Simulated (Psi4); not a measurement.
C2H3O2 (SMILES CC([O])=O), doublet, at a GFN2-xTB geometry. In this geometry the C–C bond is much longer than a normal single bond and the O–C–O angle is very wide, so the radical is distorted towards CH3 + CO2.

Here is a job for Psi4.
```
memory 2 GB

molecule mol {
0 2
C    -0.241744    0.214389    0.004552
O     0.230380    1.315484    0.012491
O    -1.279745   -0.382174    0.007296
C     1.023874   -0.905434   -0.019249
H     1.949220   -0.345411   -0.021383
H     0.884572   -1.497373    0.876178
H     0.868348   -1.477429   -0.924909
}

set {
  basis sto-3g
  reference uhf
}

energy('ccsd(t)')
print_variables()
```

Task: Estimate the MP2 correlation energy that CCSD(T)/STO-3G run with Psi4 1.11 returns for this input.

Result: -0.2388 Eh

Task: What is the computed coupled-cluster correlation energy (without the perturbative part) (CCSD(T)/STO-3G)?

Result: -0.2615 Eh

Task: Give the nuclear repulsion energy at the level CCSD(T)/STO-3G.

Result: 113.2191 Eh

Task: Estimate the number of basis functions that CCSD(T)/STO-3G returns for this input.

Result: 23

Task: What is the computed SCF-reference <S^2> (CCSD(T)/STO-3G)?

Result: 0.789

These values belong to the state on which the SCF converged, which isn't shown to be the lowest.
